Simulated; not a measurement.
Rn+, 85 electrons, occupied as [Xe] 4f13.5 5d10 6s2 6p5.5 (fractional occupations, a model configuration).

Method: scalar-relativistic Kohn-Sham, BLYP, spin-polarised, spherical densities, finite nucleus; open shells are filled with parallel spins first (spin-orbit coupling, left out, can overturn this in heavy ions); Fermi nuclear charge, rms radius 5.6915 fm; computed with a radial shooting solver on a logarithmic mesh with Libxc functionals.

Energy parts (eV):
total: -640668.67
kinetic: 734167.05
electron-nucleus: -1605364.95
Hartree: 241946.01
exchange-correlation: -11416.77

Orbitals (lengths in bohr, moments of r in powers of bohr; <r^-3> diverges for s and p1/2; r(max) is where P^2 peaks):
orbital  occ.  eigenvalue (eV)    r(max)  <r^-3>
1s up       1        -98581.86  0.009128       -
1s down     1        -98581.85  0.009128       -
2s up       1        -17971.87   0.05343       -
2s down     1        -17971.84   0.05343       -
2p up       3        -15250.03   0.04490   35850
2p down     3        -15250.00   0.04490   35850
3s up       1        -4425.664    0.1508       -
3s down     1        -4425.176    0.1508       -
3p up       3        -3655.647    0.1519    8469
3p down     3        -3655.140    0.1519    8471
3d up       5        -2915.846    0.1239   995.1
3d down     5        -2915.453    0.1239   995.3
4s up       1        -1070.682    0.3373       -
4s down     1        -1069.908    0.3373       -
4p up       3        -817.9714    0.3573    2151
4p down     3        -817.2392    0.3573    2150
4d up       5        -540.0120    0.3616   227.0
4d down     5        -539.3000    0.3616   226.8
4f up       7        -237.4702    0.3195   48.57
4f down   6.5        -236.7164    0.3196   48.53
5s up       1        -216.5376    0.7164       -
5s down     1        -216.2814    0.7167       -
5p up       3        -141.9045    0.7957   457.0
5p down     3        -141.7164    0.7960   456.3
5d up       5         -59.0668    0.9245   35.99
5d down     5         -58.9157    0.9250   35.97
6s up       1         -31.9729     1.616       -
6s down     1         -31.6790     1.615       -
6p up       3         -16.6061     1.982   56.33
6p down   2.5         -16.3054     1.982   56.12

The highest occupied level is 6p down at -16.305 eV. The electron density at the nucleus is 4.096e+06 e/bohr^3 (large components only). The spin density at the nucleus is -1.937 e/bohr^3 (1s -0.297, 2s -0.819, 3s -8.454, 4s 4.467, 5s 5.382, 6s -2.216). The density falls to 0.001 e/bohr^3 at r = 4.26 bohr.

Cost: the calculation behind this needed 0.29 s of wall time on one thread (processor not recorded).
